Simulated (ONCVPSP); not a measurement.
# Configuration tests for fermium (ONCV)

ONCVPSP 4.0.1 input, shortened (lines: element, Z, core and valence counts, functional; n l f; lmax; l rc ep ncon nbas qcut; lloc lpopt rc5 dvloc0; l nproj debl; icmod fcfact rcfact), PW91, fully relativistic:

```
  Fm 100.00   13    5  -109134      upf
    1    0    2.00
    2    0    2.00
    2    1    6.00
    3    0    2.00
    3    1    6.00
    3    2   10.00
    4    0    2.00
    4    1    6.00
    4    2   10.00
    4    3   14.00
    5    0    2.00
    5    1    6.00
    5    2   10.00
    5    3   11.50
    6    0    2.00
    6    1    6.00
    6    2    0.50
    7    0    2.00
    3
    0    1.80    0.00    3    7    5.40
    1    2.35    0.00    4    7    6.30
    2    2.60    0.00    4    8    4.30
    3    1.60    0.00    4    9    9.60
    4    4    1.10    6.00
    0    2    1.70
    1    2    0.70
    2    1    1.70
    3    1    3.20
    3    3.00    1.40
```

Open shells are filled in proportion to 2j + 1.

In the p channel the program set the typed energies aside and used -0.860, 0.250 Ha (j = l + 1/2; the other j can differ).

Energies are relative to the spin-unpolarised reference configuration 5f11.5 6s2 6p6 6d0.5 7s2; without spin polarisation the order of configurations can differ from experiment. Not all tests gave a result: 1 of 4 tests not solved or not reliable.

```csv
valence configuration,charge,ΔE all-electron (eV),error AE − PS (meV)
5f12 6s2 6p6 6d0 7s2,0,-2.584,+6.7
5f12 6s2 6p6 6d0 7s1,+1,4.221,+11
5f12 6s1 6p6 6d0 7s2,+1,63.038,+42
```

Note: no bound ghost flagged; GHOST(+) flagged for s at 89.6 eV.

The ONCVPSP run behind this took 10 s (wall time) on one thread (processor not recorded).
